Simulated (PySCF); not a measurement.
# Ionisation energy of Cf⁵⁷⁺ by level of theory

Cf⁵⁷⁺ [Kr] 4d5 (6S) → Cf⁵⁸⁺ [Kr] 4d4 (5D), as a difference of total energies. Calculation: PySCF 2.14, in an uncontracted even-tempered set (18 s from 8.3 bohr⁻², ratio 2.5; 14 p from 11 bohr⁻², ratio 2.5; 8 d from 11 bohr⁻², ratio 2.5; 4 f from 48 bohr⁻², ratio 2.7; 3 g from 72 bohr⁻², ratio 2.7); scalar relativity by spin-free X2C-1e. Correlated levels: outer shells: [Ar] 3d10 frozen; virtual orbitals above 40 to 60 times the deepest correlated orbital energy dropped. The calculations carry no spin-orbit coupling.

```csv
method,ionisation energy (eV)
UHF,3629.5
M06,3630.1
B2PLYP,3629.3
MP2 (outer shells),3629.4
SCS-MP2 (outer shells),3629.1
```

Spin-orbit coupling is strong in these open shells (close to jj coupling). The scalar numbers leave it out and a first-order estimate fails, so it can dominate the gap to the real levels.

Breit and QED terms and the two-electron picture change are absent.

For comparison: 3581 ± 6 eV (theoretical estimate listed by NIST; NIST Atomic Spectra Database, ionization energies).
